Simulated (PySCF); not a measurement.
Two species compared at the same levels of theory.

First species: C5H9F3N2.
Z-matrix (Å and degrees, PBE0-D3(BJ)/def2-SVP geometry), rows numbered from 1:
```
C 
C   1  1.5195
C   2  1.5245  1  112.63
N   3  1.4418  2  114.45  1   179.15
N   4  1.3105  3  118.52  2   -78.79
C   5  1.2766  4  121.53  3   167.10
C   6  1.4920  5  119.56  4   177.13
F   7  1.3437  6  111.27  5  -114.54
F   7  1.3429  6  110.59  5   127.82
F   7  1.3258  6  112.77  5     6.75
H   1  1.1021  2  111.53  3    59.69
H   1  1.0998  2  111.43  3   179.82
H   1  1.1017  2  111.27  3   -60.23
H   2  1.1044  1  110.13  3  -121.98
H   2  1.1030  1  110.39  3   120.95
H   3  1.1030  2  110.33  1   -59.19
H   3  1.1014  2  110.06  1    58.51
H   4  1.0211  3  118.10  2    77.08
H   6  1.1025  5  124.42  4    -1.41
```

Second species: W(NH3)(CO)5, C5H3NO5W (singlet state).
Structure used (PBE0-D3(BJ)/def2-SVP), in Å, numbered top down from 1:
```xyz
15
C5H3NO5W angstrom
W      0.0011   -0.0027   -0.3228
N     -0.0098   -0.0097    2.0207
H     -0.7452   -0.6094    2.3935
H     -0.1629    0.9183    2.4131
H      0.8688   -0.3507    2.4091
C      0.0072   -0.0087   -2.3158
O      0.0112   -0.0132   -3.4680
C      2.0609    0.0028   -0.3522
O      3.2068    0.0073   -0.4058
C     -2.0583    0.0007   -0.3598
O     -3.2038    0.0038   -0.4191
C      0.0004    2.0560   -0.3674
O     -0.0011    3.2014   -0.4288
C     -0.0012   -2.0631   -0.3484
O     -0.0069   -3.2088   -0.4044
```

Levels: CAM-B3LYP/def2-SVPD for dipole moment, HOMO energy, LUMO energy, HOMO–LUMO gap and static isotropic polarisability; TDDFT CAM-B3LYP/def2-SVPD for lowest singlet excitation; TDA CAM-B3LYP/def2-SVPD for lowest triplet excitation (Tamm–Dancoff); ΔSCF CAM-B3LYP/def2-SVPD for vertical ionisation energy; PBE0-D3(BJ)/def2-SVP for rotational constant A and rotational constant C. Geometries: PBE0-D3(BJ)/def2-SVP. Each species is one conformer at its optimised geometry, gas phase (atoms past krypton carry core potentials, spin–orbit coupling is left out). Electronic properties by PySCF.

Dipoles, sizes and rotational constants follow the conformer. The torsions of the flexible species, by atom-mapped SMILES:
- `[CH3:1][CH2:2][CH2:3][NH:4]/[N:5]=[CH:6]/[C:7]([F:8])([F:9])[F:10]`: C1–C2–C3–N4 179°, C2–C3–N4–N5 -79°, C3–N4–N5–C6 167°, N5–C6–C7–F8 -115°

```csv
property,column X,column Y
dipole moment,6.76 D,4.69 D
HOMO energy,-7.30 eV,-8.20 eV
LUMO energy,-1.24 eV,0.46 eV
HOMO–LUMO gap,6.06 eV,8.66 eV
lowest singlet excitation,2.95 eV,5.68 eV
lowest triplet excitation (Tamm–Dancoff),2.48 eV,3.48 eV
static isotropic polarisability,142.4 au,86.6 au
vertical ionisation energy,7.71 eV,8.90 eV
rotational constant A,0.690 GHz,3.238 GHz
rotational constant C,0.585 GHz,0.455 GHz
```

**Question.** Which column belongs to which species?

**Answer.** Column X is the second species and column Y the first. The first has 19 atoms and 80 electrons, the second 15 and 154.

**Question.** How does each property change from the first species to the second?

**Answer.** dipole moment +2.07 D; HOMO energy +0.90 eV; LUMO energy -1.70 eV; HOMO–LUMO gap -2.60 eV; lowest singlet excitation -2.73 eV; lowest triplet excitation (Tamm–Dancoff) -1.00 eV; static isotropic polarisability +55.8 au; vertical ionisation energy -1.19 eV; rotational constant A -2.548 GHz; rotational constant C +0.130 GHz.

On the first: The dipole equals about 15.6 × 10⁻³⁰ C·m (1 D = 3.33564 × 10⁻³⁰ C·m). The polarisability is 12.84 Å³ as a volume (1 au = 0.148185 Å³), or 1.08 au for each of the 80 electrons.

On the second: The vertical singlet–triplet gap S1 − T1 is 0.47 eV (TDDFT singlet less Tamm–Dancoff triplet). The polarisability is 21.10 Å³ as a volume (1 au = 0.148185 Å³). Atoms past krypton carry effective core potentials; spin–orbit coupling is left out.

Wall time of the runs with 15 to 19 atoms in the input: PBE0-D3(BJ)/def2-SVP geometry optimisation (2 runs), 3.3 to 4 min each; TDDFT CAM-B3LYP/def2-SVPD (2 runs), 1.8 to 7.4 min each. They ran on one thread of AMD EPYC 9R45 or Arm Neoverse V1. Each time covers all that its run computed. The hosts were shared with other jobs.
